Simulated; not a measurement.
A set of 12 reactions (ligand exchange), with CCSD(T)/CBS values in kJ/mol:

```csv
reaction,ΔE
`Cl[SiH]1CO1` + H₂Te → `[TeH][SiH]1CO1` + HCl,32.2
`B[SiH](C)[SiH3]` + `O[SiH3]` → `B[SiH]([SiH3])O[SiH3]` + CH₄,-105.1
`C[SiH](C)[AlH2]` + `S[SiH2]Cl` → `C[SiH](C)S[SiH2]Cl` + `[AlH3]`,-84.9
`C[Si](N)(O)Br` + HCl → `N[Si](O)(Cl)Br` + CH₄,-93.9
`O[SiH]([SiH3])[GeH3]` + `N[SiH3]` → `O[SiH]([SiH3])N[SiH3]` + GeH₄,-60.7
`CO[Si](O)(Cl)Br` + H–F → `O[Si](F)(Cl)Br` + CH₃OH,-23.1
`O[SiH2]S[Si](O)(O)O` + `BO` → `BO[Si](O)(O)O` + `O[SiH2]S`,-30.5
`O[SiH](O)S[SiH3]` + `O[SiH](F)F` → `O[SiH](O)O[SiH](F)F` + `[SiH3]S`,-63.4
`CCO[Si](C)(F)F` + HCl → `CCO[Si](C)(F)Cl` + H–F,47.7
`O[SiH2]N[SiH2][SiH3]` + CH₃OH → `CO[SiH2]N[SiH2]O` + SiH₄,-111.5
`COB(C)OC` + H₂S → `COB(C)S` + CH₃OH,59.5
`C[Si](C)(C)[Al]([F])[F]` + `CCO` → `CC[O][Al]([F])[F]` + `C[SiH](C)C`,-125.3
```

Gas-phase electronic energies from the program, PBE0-D4/def2-TZVP geometries. CCSD(T)/CBS is the MP2 limit (def2-TZVPP, def2-QZVPP) plus CCSD(T) − MP2 in def2-TZVPP, frozen cores. This one scheme is used for every species. Functionals use def2-TZVPP. B3LYP here is the variant with VWN-RPA as its local correlation; programs differ in this. Elements past krypton have def2 core potentials. For Br, Ge, Te outer-core shells are correlated without core-valence functions, which leaves a few kJ/mol of doubt a bond. Scalar relativity is left out up to krypton. One conformer a species, not always the lowest.

Question: Give the mean, mean absolute and largest difference (level minus CCSD(T)/CBS, kJ/mol) for: PBE-D4, r2SCAN-D4, PBE0-D4, B3LYP-D4, ωB97M-V, B3LYP, HF/def2-TZVPP, MP2/def2-TZVPP, CCSD/def2-TZVPP, HF/def2-QZVPP, MP2/def2-QZVPP, HF/CBS(def2), MP2/CBS(def2), CCSD/CBS(def2). (Estimate.)

Answer: The calculation gave: 
| level | mean | mean absolute | largest |
| --- | --- | --- | --- |
| PBE-D4 | 8.5 | 12.1 | 26.8 |
| r2SCAN-D4 | 1.5 | 3.2 | -6.5 |
| PBE0-D4 | 5.8 | 7.9 | 18.4 |
| B3LYP-D4 | 0.0 | 2.7 | -6.8 |
| ωB97M-V | 0.1 | 3.5 | 9.5 |
| B3LYP | 1.3 | 7.2 | 17.8 |
| HF/def2-TZVPP | -7.2 | 17.2 | -35.9 |
| MP2/def2-TZVPP | -2.5 | 4.3 | -10.1 |
| CCSD/def2-TZVPP | -0.2 | 5.3 | -9.3 |
| HF/def2-QZVPP | -8.1 | 18.5 | -38.6 |
| MP2/def2-QZVPP | -3.2 | 5.0 | -12.8 |
| HF/CBS(def2) | -8.2 | 18.6 | -39.0 |
| MP2/CBS(def2) | -3.2 | 5.9 | -14.6 |
| CCSD/CBS(def2) | -0.9 | 2.8 | -7.1 |

The largest T1 diagnostic in the set is 0.014, for `BO` (customary mark 0.02).

CCSD(T)/CBS is a level of theory with its own doubt, and the functionals carry their triple-zeta basis error, so these figures describe this set and don't rank the functionals.

Wall times of runs on species here (2 to 16 atoms): PBE-D4/def2-TZVPP single point (42 runs), 0.2 to 11 s each on 2 to 4 threads, plus one NVIDIA H100 GPU for 11 of the runs; r2SCAN-D4/def2-TZVPP single point (42 runs), 0.45 to 10 s each on 2 to 4 threads, plus one NVIDIA H100 GPU for 11 of the runs; CCSD(T)/def2-QZVPP single point (12 runs), 0.75 s to 4 min each on 2 to 4 threads, plus one NVIDIA H100 GPU for one of the runs; PBE0-D4/def2-TZVP vibrational analysis (29 runs), 1.2 s to 4.1 min each on 2 to 4 threads, plus one NVIDIA H100 GPU for 3 of the runs. They ran on various AMD EPYC, Arm Neoverse and Intel Xeon processors (where recorded). Some hosts and some GPUs were shared with other jobs. The program was a development build.
